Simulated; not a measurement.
Bh+, 106 electrons, occupied as [Hg] 5f14 6p5 6d5 7s2 (not the ground configuration). Method: scalar-relativistic Kohn-Sham, PBEsol, spin-unpolarised, spherical densities, finite nucleus; Fermi nuclear charge, rms radius 5.97 fm (estimated from 0.836 A^(1/3) + 0.57 fm); computed with a radial shooting solver on a logarithmic mesh with Libxc functionals.

Local quantities along the radius. ELF = 1/(1 + alpha^2) is the electron localisation function; alpha = (tau - tau_W)/tau_unif compares the Pauli kinetic energy density with that of the uniform gas. tau is taken from the large components.

r (bohr)     ELF    alpha
0.0007645  1.000  0.01545
0.0008972  1.000  0.01720
0.001053   1.000  0.01934
0.001236   1.000  0.02200
0.00145    0.999  0.02536
0.001701   0.999  0.02967
0.002013   0.999  0.03562
0.002362   0.998  0.04325
0.002772   0.997  0.05370
0.003253   0.995  0.06836
0.003817   0.992  0.08951
0.004479   0.986   0.1209
0.005299   0.971   0.1718
0.006218   0.942   0.2482
0.007297   0.880   0.3688
0.008563   0.764   0.5554
0.01005    0.596   0.8228
0.01179    0.435    1.139
0.01395    0.343    1.383
0.01637    0.348    1.369
0.01921    0.438    1.133
0.02254    0.578   0.8549
0.02646    0.697   0.6598
0.0313     0.751   0.5755
0.03673    0.725   0.6152
0.0431     0.609   0.8006
0.05058    0.439    1.131
0.05935    0.349    1.367
0.06965    0.414    1.189
0.08239    0.588   0.8379
0.09669    0.691   0.6685
0.1135     0.660   0.7181
0.1332     0.483    1.035
0.1563     0.335    1.409
0.1834     0.416    1.185
0.2169     0.629   0.7687
0.2545     0.707   0.6432
0.2987     0.619   0.7853
0.3505     0.383    1.270
0.4114     0.297    1.539
0.4866     0.500    1.001
0.5711     0.642   0.7471
0.6701     0.616   0.7893
0.7864     0.522   0.9565
0.9229     0.455    1.093
1.083      0.449    1.107
1.281      0.455    1.095
1.503      0.421    1.171
1.764      0.375    1.291
2.07       0.366    1.317
2.43       0.394    1.240
2.851      0.410    1.199
3.373      0.359    1.337
3.958      0.236    1.800
4.645      0.102    2.970
5.451      0.026    6.078
6.396      0.004    15.86
7.506      0.000    54.51

On this mesh the ELF has minima near r = 0.014, 0.059, 0.16, 0.41 bohr, which separate the shells, and maxima near 0.031 (0.75), 0.097 (0.69), 0.25 (0.71), 0.57 (0.64), 1.3 (0.45), 2.9 (0.41).

Cost: the calculation behind this took 0.19 s of wall time on one thread (processor not recorded).
